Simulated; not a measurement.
Reactions of C5H12 (`CCCCC`).

Calculated with an electronic-structure code (gas phase, PBE0-D4/def2-TZVP geometries, no zero-point term in ΔE). CCSD(T)/CBS adds triple-zeta CCSD(T) − MP2 to the extrapolated MP2 energy (def2 sets, frozen cores). This one scheme is used for every species, atoms too. Functionals use def2-TZVPP. Open shells (•) are unrestricted, without spin–orbit coupling. Spin–orbit coupling would lower the free atoms: a little for C. Bonds to Ga are less sure, by a few kJ/mol each and by 10 to 20 or more in all where they break to atoms, as the def2 sets lack core-valence functions. Scalar relativity is left out up to krypton. Each species was taken in one conformer, which may not be the lowest.

```tsv
reaction	r2SCAN-D4 (kJ/mol)	PBE0-D4 (kJ/mol)	CCSD(T)/CBS(def2) (kJ/mol)
`CCCCC` + CH₃SH → `CCCCSC` + CH₄	-14	-13	-12
`CCCCC` + `O[SiH3]` → `CCCO[SiH3]` + `CC`	34	36	41
`CCCCC` + `CCC` → `CCCCCC` + `CC`	3	3	2
`CCCCC` + H₂ → `CCCC` + CH₄	-73	-72	-70
`CCCCC` → `CC(C)(C)C`	-17	-14	-19
`CCCCC` → 5 C• + 12 H•	6683	6714	6674
`CCCCC` + CH₃NH₂ → `CCCCNC` + CH₄	6	9	11
`CCCCC` → `CCCC` + `[CH2]` (triplet)	409	430	434
`CCCCC` + `[SH][GaH2]` → `C[S][GaH2]` + `CCCC`	13	14	15
`CCCCC` + HCl → `CCCCl` + `CC`	9	11	15
```

Largest T1 diagnostic: 0.013, for `[SH][GaH2]`.

Wall-clock times of runs on species here: PBE0-D4/def2-TZVP vibrational analysis (12 runs), 0.15 s to 3.3 min each. They ran on 2 to 4 threads of various AMD EPYC, Arm Neoverse and Intel Xeon processors (where recorded). Some shared hosts; development build.
